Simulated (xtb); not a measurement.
F₂La, doublet, geometry from GFN2-xTB (such geometries of metal compounds can be far from the true shape) (the multiplicity is a formal guess). Base run: GFN2-xTB (xtb).

Geometry (Å):
```xyz
3

La     0.3512     0.2388     0.0748
F     -1.5863     0.2836    -1.3307
F     -0.6379    -1.7962     0.8569
```
Charge 0, spin multiplicity 2.
All else is at xtb's defaults.
Base energy -10.77858 Eh.

Variants of this job, named by their change:

| change | ΔE vs base (eV) | SCF cycles | dipole (D) |
|---|---|---|---|
| base | 0.00 | 53 | 5.34 |
| charge = 1; multiplicity = 3 | 16.63 | 59 | - |
| charge = 0; multiplicity = 4 | 3.83 | 66 | 2.17 |
| charge = 1; multiplicity = 1 | 15.08 | 50 | - |
| charge = -1; multiplicity = 1 | -6.13 | 41 | - |
| charge = 2; multiplicity = 2 | 40.10 | 65 | - |
| charge = 0; multiplicity = 6 | 10.07 | 47 | 1.71 |

All states are at the same geometry, so the differences are vertical. In GFN-xTB differences between charges lack an empirical shift and aren't ionisation energies, and spin states lack spin polarisation.
